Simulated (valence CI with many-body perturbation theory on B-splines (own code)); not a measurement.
**Which ion has this spectrum?**

A relativistic CI+MBPT calculation for an atom or ion with 50 electrons gives these levels (eV):

| J | Parity | E | g |
| --- | --- | --- | --- |
| 4 | even | 0.000 | 0.77 |
| 2 | even | 6.268 | 0.85 |
| 5 | even | 19.123 | 0.94 |
| 0 | even | 19.599 |  |
| 4 | even | 22.837 | 0.95 |
| 1 | even | 24.249 | 0.26 |
| 6 | even | 24.629 | 0.97 |
| 7 | even | 25.697 | 0.98 |
| 3 | even | 25.989 | 0.95 |
| 8 | even | 26.393 | 1.00 |
| 2 | even | 26.413 | 0.77 |
| 3 | even | 27.216 | 1.06 |
| 2 | even | 28.623 | 1.31 |
| 5 | even | 31.046 | 1.05 |

The energies are calculated, and their last digits are not significant.

Question: Which is it?
A. Lr53+
B. No52+
C. Es49+
D. Fm50+

Answer: D. Fm50+, ground level (4f5/2^4) J=4.

The calculation behind this took 2.3 min on one thread of Intel Xeon at 2.3 GHz. The host was shared, so the time is rough.
